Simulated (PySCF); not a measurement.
Ga2(mu-H)2(F)4 (F4Ga2H2), SMILES [F][GaH][F].[F][GaH][F] (of the two monomers; the molecule is their bridged dimer), neutral, multiplicity 1.

Geometry optimised at TPSSh-D3(BJ)/def2-SVP. The isomer is the one that the SMILES or the coordinates give; other isomers of the formula were not compared.

Two levels are set side by side: PBE/def2-TZVP (PySCF) and PBE0/def2-TZVP (PySCF). Same geometry, gas phase. Differences are taken from unrounded values.

```json
[
 {"quantity": "orbital gap (eV)", "PBE": "6.85"},
 {"quantity": "highest occupied level (eV)", "PBE": "-8.66"},
 {"quantity": "lowest empty level (eV)", "PBE": "-1.81"},
 {"quantity": "mean polarisability (bohr³)", "PBE": "51.2"}
]
```

Question: These are the PBE values. What does PBE0 give? (Estimate from the structure and the level; the computed values follow.)

Answer: 
| quantity | PBE0 | PBE minus PBE0 |
|---|---|---|
| orbital gap (eV) | 9.52 | -2.67 |
| highest occupied level (eV) | -10.30 | 1.64 |
| lowest empty level (eV) | -0.78 | -1.03 |
| mean polarisability (bohr³) | 47.6 | 3.5 |

PBE's occupied levels lie high since its potential decays too fast outside the molecule; exact exchange lowers them and widens the gap. PBE's more diffuse valence density responds more strongly to a field. Differences between two approximate levels are no errors against the true value.

Rough cost on one machine, each run with all the roots and properties that it gave: PBE0 against PBE within a factor of 2.
